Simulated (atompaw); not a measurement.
**Po (Z = 84): one change to a PAW (atompaw) potential, before and after**

| Property | Result |
| --- | --- |
| Element | polonium |
| Generator | atompaw 4.2.0.5 |
| Type | PAW |
| Functional | PBE |
| Relativity | scalar-relativistic |
| Frozen core | [Xe] 4f14 |
| Valence charge | 16 |
| Reference configuration | 5d10 6s2 6p4 |
| Partial waves | 6s (bound): rc 2.70 bohr; 6s channel at -0.85 Ry: rc 2.70 bohr; 6p (bound): rc 2.70 bohr; 6p channel at 0.15 Ry: rc 2.70 bohr; 5d (bound): rc 2.70 bohr; 5d channel at 1.75 Ry: rc 1.90 bohr |
| Local potential | bessel scheme, radius 2.35 bohr |
| Core correction | smooth core density matched at 2.55 bohr |
| Augmentation charge | gaussian compensation charge, radius 2.15 bohr; PAW radius 2.70 bohr; waves and projectors: custom polynom vanderbiltortho |

Change: all radii scaled by about 1.21 (s 3.28, p 3.28, d 3.28 bohr); local potential bessel scheme, radius 2.86 bohr; augmentation gaussian compensation charge, radius 2.62 bohr; PAW radius 3.28 bohr; waves and projectors: custom polynom vanderbiltortho; core correction smooth core density matched at 3.10 bohr.

Cutoffs: the cutoffs (Ry, on a coarse ladder) from which the occupation-weighted sum of valence levels, in a spherical-Bessel basis at the reference potential, stays within 10 and 1 mRy of its value at 400 Ry; they do not see the model core or the augmentation charge, which bear on the density cutoff.

Question: What does the change do?

Answer: The potential gets softer (18 Ry and 30 Ry → 8 Ry and 15 Ry); neither file shows a bound ghost. A larger radius leaves more room for a smooth pseudo-wave, so fewer plane waves are needed.

```csv
quantity,base,changed
"cutoff, loose",18 Ry,8 Ry
"cutoff, tight",30 Ry,15 Ry
loose cutoff by channel (10 mRy a level),"s 6 Ry, p 6 Ry, d 12 Ry","s 6 Ry, p 6 Ry, d 8 Ry"
bound ghosts,none,none
lowest overlap eigenvalue by channel,"s 0.28, p 0.46, d 1.00","s 0.44, p 0.75, d 1.00"
```

 The cutoffs see the waves, projectors and local potential, not the compensation charge or the core.

Cost: of two timed runs behind this, the shorter took 6.7 s of wall time and the longer 6.9 s, on one thread (processor not recorded).
